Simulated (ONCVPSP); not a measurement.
## indium: excitation energies, all-electron against ONCV

- Element: In
- Generator: ONCVPSP 4.0.1
- Type: optimised norm-conserving Vanderbilt (ONCV)
- Functional: PBE
- Relativity: scalar-relativistic
- Frozen core: [Ar] 3d10
- Valence charge: 21
- Reference configuration: 4s2 4p6 4d10 5s2 5p1
- Partial waves: 4s+5s: rc 1.30 bohr, ncon 4, nbas 8, qcut 9.2 1/bohr, 2 projectors; 4p+5p: rc 1.40 bohr, ncon 3, nbas 8, qcut 7.7 1/bohr, 2 projectors; 4d: rc 1.50 bohr, ncon 4, nbas 9, qcut 11.9 1/bohr, 1 projector; f scattering state at 0.18 Ha: rc 1.40 bohr, ncon 4, nbas 8, qcut 6.9 1/bohr, 2 projectors, debl 2.3 Ha
- Local potential: polynomial inside 1.15 bohr (lpopt 5, dvloc0 1 Ha)
- Core correction: none

Energies are relative to the spin-unpolarised reference configuration 4s2 4p6 4d10 5s2 5p1; without spin polarisation the order of configurations can differ from experiment. Not all tests gave a result: 1 of 4 tests not solved or not reliable.

| valence configuration | charge | ΔE all-electron (eV) | error AE − PS (meV) |
| --- | --- | --- | --- |
| 4s2 4p6 4d10 5s2 5p0 | +1 | 5.363 | -1.0 |
| 4s2 4p6 4d10 5s1 5p0 | +2 | 24.599 | -4.4 |
| 4s2 4p6 4d9 5s2 5p2 | 0 | 18.306 | +0.2 |

Levels in the configuration 4s2 4p6 4d10 5s1 5p0:

```csv
level,all-electron (eV),pseudo (eV)
4s,-137.719,-137.731
4p,-96.192,-96.199
4d,-36.530,-36.530
5s,-23.672,-23.672
```

The ONCVPSP run behind this took 4.3 s of wall time on one thread (processor not recorded).
